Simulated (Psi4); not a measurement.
BO, charge +3, singlet, at a GFN2-xTB geometry of the parent state (a state made from the parent by changing its charge); TPSS/6-311G** (Psi4 1.11).

The Psi4 input:
```
memory 2 GB

molecule {
3 1
B    -0.00000000   -0.00000000   -0.70456544
O     0.00000000    0.00000000    0.44035340
}

set {
  basis 6-311g**
}

energy('tpss')
print_variables()
```

What the program printed (banner, timings and long lists left out):

```
   => Loading Basis Set <=

    Name: 6-311G**
    Role: ORBITAL
    Keyword: BASIS

         ---------------------------------------------------------
                                   SCF
               by Justin Turney, Rob Parrish, Andy Simmonett
                          and Daniel G. A. Smith
                              RKS Reference
         ---------------------------------------------------------

  ==> Geometry <==

    Molecular point group: c2v
    Full point group: C_inf_v

    Geometry (in Angstrom), charge = 3, multiplicity = 1:

       Center              X                  Y                   Z               Mass
    ------------   -----------------  -----------------  -----------------  -----------------
         B            0.000000000000     0.000000000000    -0.678148789559    11.009305360000
         O            0.000000000000     0.000000000000     0.466770050441    15.994914619570

  Running in c2v symmetry.

  Rotational constants: A = ************  B =      1.97214  C =      1.97214 [cm^-1]
  Rotational constants: A = ************  B =  59123.15330  C =  59123.15330 [MHz]
  Nuclear repulsion =   18.487850568342470

  Charge       = 3
  Multiplicity = 1
  Electrons    = 10
  Nalpha       = 5
  Nbeta        = 5

  ==> Algorithm <==

  SCF Algorithm Type is DF.
  DIIS enabled.
  MOM disabled.
  Fractional occupation disabled.
  Guess Type is SAD.
  Energy threshold   = 1.00e-06
  Density threshold  = 1.00e-06
  Integral threshold = 1.00e-12

  ==> Primary Basis <==

  Basis Set: 6-311G**
    Blend: 6-311G**
    Number of shells: 16
    Number of basis functions: 36
    Number of Cartesian functions: 38
    Spherical Harmonics?: true
    Max angular momentum: 2

  ==> DFT Potential <==

   => LibXC <=

    Version 7.1.2
    S. Lehtola, C. Steigemann, M. J. T. Oliveira, and M. A. L. Marques,  SoftwareX 7, 1–5 (2018) (10.1016/j.softx.2017.11.002)

   => Composite Functional: TPSS <=

    TPSS Meta-GGA XC Functional

    J. Tao, et al., Phys. Rev. Lett., 91, 146401, 2003

    Deriv               =              1
    GGA                 =           TRUE
    Meta                =           TRUE

    Exchange Hybrid     =          FALSE
    MP2 Hybrid          =          FALSE

   => Exchange Functionals <=

    1.0000   XC_MGGA_X_TPSS

   => Correlation Functionals <=

    1.0000   XC_MGGA_C_TPSS

   => LibXC Density Thresholds  <==

    XC_MGGA_C_TPSS:  1.00E-15
    XC_MGGA_X_TPSS:  1.00E-15

   => Molecular Quadrature <=

    Radial Scheme          =       TREUTLER
    Pruning Scheme         =           NONE
    Nuclear Scheme         =       TREUTLER

    Blocking Scheme        =         OCTREE
    BS radius alpha        =              1
    Pruning alpha          =              1
    Radial Points          =             75
    Spherical Points       =            302
    Total Points           =          43220
    Total Blocks           =            390
    Max Points             =            255
    Max Functions          =             36
    Weights Tolerance      =       1.00E-15

   => Loading Basis Set <=

    Name: (6-311G** AUX)
    Role: JKFIT
    Keyword: DF_BASIS_SCF

  ==> Integral Setup <==

  SCF_SUBTYPE=INCORE selected. In-core MEM_DF algorithm will be used.
  Using in-core AOs.

  ==> MemDFJK: Density-Fitted J/K Matrices <==

    J tasked:                   Yes
    K tasked:                    No
    wK tasked:                   No
    Algorithm:                 Core
    Schwarz Cutoff:           1E-12
    Mask sparsity (%):       0.0000
    Fitting Condition:        1E-10

   => Auxiliary Basis Set <=

  Basis Set: (6-311G** AUX)
    Blend: CC-PVTZ-JKFIT
    Number of shells: 50
    Number of basis functions: 158
    Number of Cartesian functions: 192
    Spherical Harmonics?: true
    Max angular momentum: 4

  Minimum eigenvalue in the overlap matrix is 9.7104233430E-03.
  Reciprocal condition number of the overlap matrix is 2.6288065720E-03.
    Using symmetric orthogonalization.

  ==> Pre-Iterations <==

  SCF Guess: Superposition of Atomic Densities via on-the-fly atomic UHF (no occupation information).

   -------------------------
    Irrep   Nso     Nmo
   -------------------------
     A1        18      18
     A2         2       2
     B1         8       8
     B2         8       8
   -------------------------
    Total      36      36
   -------------------------

  ==> Iterations <==

                           Total Energy        Delta E     RMS |[F,P]|

   @DF-RKS iter SAD:   -99.61192405784092   -9.96119e+01   0.00000e+00
    Occupation by irrep:
             A1    A2    B1    B2
    DOCC [     4,    0,    1,    0 ]
    NA   [     4,    0,    1,    0 ]
    NB   [     4,    0,    1,    0 ]

   @DF-RKS iter   1:   -97.23655533713915    2.37537e+00   1.15123e-02 DIIS/ADIIS
    Occupation by irrep:
             A1    A2    B1    B2
    DOCC [     4,    0,    0,    1 ]
    NA   [     4,    0,    0,    1 ]
    NB   [     4,    0,    0,    1 ]

   @DF-RKS iter   2:   -97.26732643230632   -3.07711e-02   5.49009e-03 DIIS/ADIIS
    Occupation by irrep:
             A1    A2    B1    B2
    DOCC [     4,    0,    1,    0 ]
    NA   [     4,    0,    1,    0 ]
    NB   [     4,    0,    1,    0 ]

   @DF-RKS iter   3:   -97.27036606790745   -3.03964e-03   3.46754e-03 DIIS/ADIIS
    Occupation by irrep:
             A1    A2    B1    B2
    DOCC [     4,    0,    0,    1 ]
    NA   [     4,    0,    0,    1 ]
    NB   [     4,    0,    0,    1 ]

   @DF-RKS iter   4:   -97.27093897714788   -5.72909e-04   2.50686e-03 DIIS/ADIIS
    Occupation by irrep:
             A1    A2    B1    B2
    DOCC [     4,    0,    1,    0 ]
    NA   [     4,    0,    1,    0 ]
    NB   [     4,    0,    1,    0 ]

   @DF-RKS iter   5:   -97.27099663100526   -5.76539e-05   2.34810e-03 DIIS/ADIIS
    Occupation by irrep:
             A1    A2    B1    B2
    DOCC [     4,    0,    0,    1 ]
    NA   [     4,    0,    0,    1 ]
    NB   [     4,    0,    0,    1 ]

[...]
    DOCC [     4,    0,    1,    0 ]
    NA   [     4,    0,    1,    0 ]
    NB   [     4,    0,    1,    0 ]

   @DF-RKS iter  66:   -97.26943565510184   -4.31734e-04   3.83453e-03 DIIS/ADIIS
    Occupation by irrep:
             A1    A2    B1    B2
    DOCC [     4,    0,    0,    1 ]
    NA   [     4,    0,    0,    1 ]
    NB   [     4,    0,    0,    1 ]

   @DF-RKS iter  67:   -97.27049897638376   -1.06332e-03   2.88640e-03 DIIS/ADIIS
    Occupation by irrep:
             A1    A2    B1    B2
    DOCC [     4,    0,    1,    0 ]
    NA   [     4,    0,    1,    0 ]
    NB   [     4,    0,    1,    0 ]

   @DF-RKS iter  68:   -97.27044698818075    5.19882e-05   2.93586e-03 DIIS/ADIIS
    Occupation by irrep:
             A1    A2    B1    B2
    DOCC [     4,    0,    0,    1 ]
    NA   [     4,    0,    0,    1 ]
    NB   [     4,    0,    0,    1 ]

   @DF-RKS iter  69:   -97.26953681638825    9.10172e-04   3.75006e-03 DIIS/ADIIS
   @DF-RKS iter  70:   -97.26910496174868    4.31855e-04   4.08514e-03 DIIS/ADIIS
   @DF-RKS iter  71:   -97.26888280083563    2.22161e-04   4.24731e-03 DIIS/ADIIS
    Occupation by irrep:
             A1    A2    B1    B2
    DOCC [     4,    0,    1,    0 ]
    NA   [     4,    0,    1,    0 ]
    NB   [     4,    0,    1,    0 ]

   @DF-RKS iter  72:   -97.27011975396611   -1.23695e-03   3.25943e-03 DIIS/ADIIS
   @DF-RKS iter  73:   -97.26944892964325    6.70824e-04   3.82337e-03 DIIS/ADIIS
   @DF-RKS iter  74:   -97.26941027134893    3.86583e-05   3.85695e-03 DIIS/ADIIS
   @DF-RKS iter  75:   -97.26951686242190   -1.06591e-04   3.77387e-03 DIIS/ADIIS
   @DF-RKS iter  76:   -97.26926794191272    2.48921e-04   3.96649e-03 DIIS/ADIIS
    Occupation by irrep:
             A1    A2    B1    B2
    DOCC [     4,    0,    0,    1 ]
    NA   [     4,    0,    0,    1 ]
    NB   [     4,    0,    0,    1 ]

   @DF-RKS iter  77:   -97.27100939945741   -1.74146e-03   2.30396e-03 DIIS/ADIIS
   @DF-RKS iter  78:   -97.26993067797264    1.07872e-03   3.42052e-03 DIIS/ADIIS
   @DF-RKS iter  79:   -97.26909682961312    8.33848e-04   4.09171e-03 DIIS/ADIIS
   @DF-RKS iter  80:   -97.27031603302788   -1.21920e-03   3.07483e-03 DIIS/ADIIS
   @DF-RKS iter  81:   -97.27071345827943   -3.97425e-04   2.65457e-03 DIIS/ADIIS
   @DF-RKS iter  82:   -97.27046967495684    2.43783e-04   2.91319e-03 DIIS/ADIIS
    Occupation by irrep:
             A1    A2    B1    B2
    DOCC [     4,    0,    1,    0 ]
    NA   [     4,    0,    1,    0 ]
    NB   [     4,    0,    1,    0 ]

   @DF-RKS iter  83:   -97.27010587547015    3.63799e-04   3.26584e-03 DIIS/ADIIS
   @DF-RKS iter  84:   -97.27114566264926   -1.03979e-03   2.11571e-03 DIIS/ADIIS
   @DF-RKS iter  85:   -97.27074141143029    4.04251e-04   2.61826e-03 DIIS/ADIIS
   @DF-RKS iter  86:   -97.27100590547482   -2.64494e-04   2.29964e-03 DIIS/ADIIS
   @DF-RKS iter  87:   -97.27040433174726    6.01574e-04   2.97680e-03 DIIS/ADIIS
    Occupation by irrep:
             A1    A2    B1    B2
    DOCC [     4,    0,    0,    1 ]
    NA   [     4,    0,    0,    1 ]
    NB   [     4,    0,    0,    1 ]

   @DF-RKS iter  88:   -97.26981132670386    5.93005e-04   3.52483e-03 DIIS/ADIIS
   @DF-RKS iter  89:   -97.26987743118761   -6.61045e-05   3.46957e-03 DIIS/ADIIS
   @DF-RKS iter  90:   -97.26943427757314    4.43154e-04   3.83278e-03 DIIS/ADIIS
   @DF-RKS iter  91:   -97.27038897064818   -9.54693e-04   2.99811e-03 DIIS/ADIIS
   @DF-RKS iter  92:   -97.27050878623994   -1.19816e-04   2.87305e-03 DIIS/ADIIS
   @DF-RKS iter  93:   -97.27032747329055    1.81313e-04   3.05498e-03 DIIS/ADIIS
    Occupation by irrep:
             A1    A2    B1    B2
    DOCC [     4,    0,    1,    0 ]
    NA   [     4,    0,    1,    0 ]
    NB   [     4,    0,    1,    0 ]

   @DF-RKS iter  94:   -97.27021129644919    1.16177e-04   3.16716e-03 DIIS/ADIIS
   @DF-RKS iter  95:   -97.26934244254294    8.68854e-04   3.90405e-03 DIIS/ADIIS
   @DF-RKS iter  96:   -97.26969617934624   -3.53737e-04   3.62598e-03 DIIS/ADIIS
   @DF-RKS iter  97:   -97.26935305228314    3.43127e-04   3.89921e-03 DIIS/ADIIS
   @DF-RKS iter  98:   -97.26911689176946    2.36161e-04   4.07893e-03 DIIS/ADIIS
   @DF-RKS iter  99:   -97.26953854177444   -4.21650e-04   3.75680e-03 DIIS/ADIIS
    Occupation by irrep:
             A1    A2    B1    B2
    DOCC [     4,    0,    0,    1 ]
    NA   [     4,    0,    0,    1 ]
    NB   [     4,    0,    0,    1 ]

   @DF-RKS iter 100:   -97.27035343357352   -8.14892e-04   3.03537e-03 DIIS/ADIIS

PsiException: Could not converge SCF iterations in 100 iterations.

  Failed to converge.

Traceback (most recent call last):
  File "psi4", line 375, in <module>
  File "<string>", line 22, in <module>
  File "site-packages/psi4/driver/driver.py", line 533, in energy
  File "site-packages/psi4/driver/procrouting/proc.py", line 2760, in run_scf
  File "site-packages/psi4/driver/procrouting/proc.py", line 2047, in scf_helper
  File "site-packages/psi4/driver/procrouting/scf_proc/scf_iterator.py", line 93, in scf_compute_energy
  File "site-packages/psi4/driver/procrouting/scf_proc/scf_iterator.py", line 86, in scf_compute_energy
  File "site-packages/psi4/driver/procrouting/scf_proc/scf_iterator.py", line 609, in scf_iterate

psi4.driver.p4util.exceptions.SCFConvergenceError: Could not converge SCF iterations in 100 iterations.

Printing out the relevant lines from the Psithon --> Python processed input file:
    B    -0.00000000   -0.00000000   -0.70456544
    O     0.00000000    0.00000000    0.44035340
    """)
    core.IO.set_default_namespace("")
    core.set_global_option("BASIS", "6-311g**")
--> energy('tpss')
    print_variables()

!-------------------------------------------------------!
!                                                       !
!  Could not converge SCF iterations in 100 iterations. !
!                                                       !
!-------------------------------------------------------!
```

The run did not converge; its last values are not results.
